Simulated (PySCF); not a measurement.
Spectrum to structure. Computed with TDDFT CAM-B3LYP/def2-SVPD, vertical, gas phase, core orbitals frozen in the response in PySCF 2.14.0, density-fitted response routines. Geometries: GFN2-xTB, one conformer each.

```json
{"state": "S1", "E (eV)": "4.96", "λ (nm)": "250.0", "f": "0.052"}
{"state": "S2", "E (eV)": "5.01", "λ (nm)": "247.6", "f": "0.034"}
{"state": "S3", "E (eV)": "5.70", "λ (nm)": "217.6", "f": "0.034"}
{"state": "S4", "E (eV)": "5.75", "λ (nm)": "215.7", "f": "0.036"}
{"state": "S5", "E (eV)": "5.86", "λ (nm)": "211.5", "f": "0.061"}
{"state": "S6", "E (eV)": "6.02", "λ (nm)": "206.1", "f": "0.066"}
{"state": "S7", "E (eV)": "6.12", "λ (nm)": "202.5", "f": "0.053"}
{"state": "S8", "E (eV)": "6.31", "λ (nm)": "196.4", "f": "0.040"}
```

Task: Which candidate is it? All have the formula C4H10P2S.
A. `PP1CCSCC1`
B. `C[C@@H]1[C@@H](C)P1(P)=S`
C. `C(C[P@](P)(C)=S)=C`

Result: C. Its S1 lies at 4.96 eV; the nearest of the others has S1 at 5.48 eV. S1 is HOMO→LUMO (64%), HOMO-1→LUMO (20%). Löwdin shares by element: HOMO sulfur 67%, phosphorus 27%; LUMO carbon 33% or more, phosphorus 21% or more, sulfur 12% (atoms not listed hold the other 33%). At the same level the other candidates give, for their lowest levels:
- `C[C@@H]1[C@@H](C)P1(P)=S`: 4.37 eV (f 0.005); 4.86 eV (f 0.096); 5.39 eV (f 0.035); 5.51 eV (f 0.048); 5.68 eV (f 0.022); T1 4.00 eV; HOMO -7.39, LUMO 0.21 eV
- `PP1CCSCC1`: 5.48 eV (f 0.000); 5.69 eV (f 0.178); 6.04 eV (f 0.034); 6.08 eV (f 0.016); 6.15 eV (f 0.033); T1 4.53 eV; HOMO -7.65, LUMO 0.96 eV

Conformer computed: `[CH2:1]=[CH:2][CH2:3][P@@:4]([CH3:5])([PH2:6])=[S:7]`: C1–C2–C3–P4 104°, C2–C3–P4–C5 -66°, H–P6–P4–C3 73°, H–P6–P4–C3 165°.
Triplets come from the Tamm–Dancoff approximation.

Cost: 3 timed runs behind this (TDDFT CAM-B3LYP/def2-SVPD; inputs of 17 atoms) took 49 s to 2.4 min of wall time each, on one thread of Arm Neoverse N1 or Arm Neoverse V2 (where recorded). Some hosts were shared with other jobs, which can slow a run.
